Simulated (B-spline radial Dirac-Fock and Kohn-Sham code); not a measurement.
Ionisation of each subshell: Md³⁰⁺

System: the Md³⁰⁺ ion in the configuration [Xe] 4f14 5d3; nuclear rms radius 5.8921 fm (A = 258).

Level of theory: relaxed Dirac-Fock hole states (ΔSCF) with Breit and QED corrections and a finite nucleus; a radial atomic solver. No correlation. Energies are counted from the vacuum level.

All terms are in eV, carry their sign (relaxation lowers the binding energy) and add up to the binding energy; ⟨r⟩ is the mean radius of the orbital in the initial state.

```
  subshell  −ε (Koopmans)  relaxation    Breit      QED  binding energy  ⟨r⟩ (bohr)
    K (1s)       147552.1      -99.16  -669.63  -358.95        146424.3       0.012
   L1 (2s)        29504.3      -53.32   -87.88   -63.32         29299.7       0.049
L2 (2p1/2)        28554.5      -59.91  -145.45    -8.20         28341.0       0.039
L3 (2p3/2)        22389.9      -51.68   -71.35    -8.96         22257.9       0.050
   M1 (3s)         8396.6      -25.23   -18.44   -14.83          8338.1       0.127
M2 (3p1/2)         7961.7      -27.04   -30.63    -2.38          7901.6       0.119
M3 (3p3/2)         6491.3      -22.78   -14.19    -2.52          6451.8       0.139
M4 (3d3/2)         5822.5      -26.64   -13.22     0.94          5783.6       0.120
M5 (3d5/2)         5544.0      -25.30    -8.90     0.28          5510.1       0.125
   N1 (4s)         2910.0       -7.37    -4.82    -4.12          2893.7       0.273
N2 (4p1/2)         2706.3       -7.64    -7.95    -0.57          2690.1       0.270
N3 (4p3/2)         2295.9       -5.84    -3.31    -0.64          2286.1       0.307
N4 (4d3/2)         1976.0       -6.35    -2.74     0.29          1967.2       0.300
N5 (4d5/2)         1902.6       -5.86    -1.63     0.12          1895.3       0.310
N6 (4f5/2)         1484.8       -6.92    -0.62     0.29          1477.6       0.291
N7 (4f7/2)         1464.3       -6.64    -0.11     0.22          1457.8       0.296
   O1 (5s)         1275.3       -1.05    -1.51    -1.25          1271.5       0.533
O2 (5p1/2)         1181.1       -1.08    -2.35    -0.16          1177.5       0.543
O3 (5p3/2)         1056.5       -0.78    -0.98    -0.19          1054.6       0.601
 O4,5 (5d)          909.5       -0.67    -0.55     0.06           908.3       0.641
```

For the deepest level, K (1s), the Breit terms make up -0.457 % of the binding energy, QED -0.245 % and orbital relaxation -0.068 %.

Spin-orbit splittings: 2p 6083.0 eV, 3p 1449.8 eV, 3d 273.5 eV, 4p 404.0 eV, 4d 71.99 eV, 4f 19.79 eV, 5p 122.9 eV.

Going to the tabulated ground configuration of the next ion removes an electron from O4,5 (5d), computed at 908.3 eV. NIST lists 920 ± 4 eV as the ionisation energy of this species (theoretical), +11.68 eV from the computed value. Where a p, d or f shell is open in either ion the computed value averages over both j values and all terms, while the table refers to the lowest levels; that difference holds spin-orbit splitting (largest in heavy or highly charged ions), term energies where several electrons share open shells, and correlation, and it can reach 10 % or more.
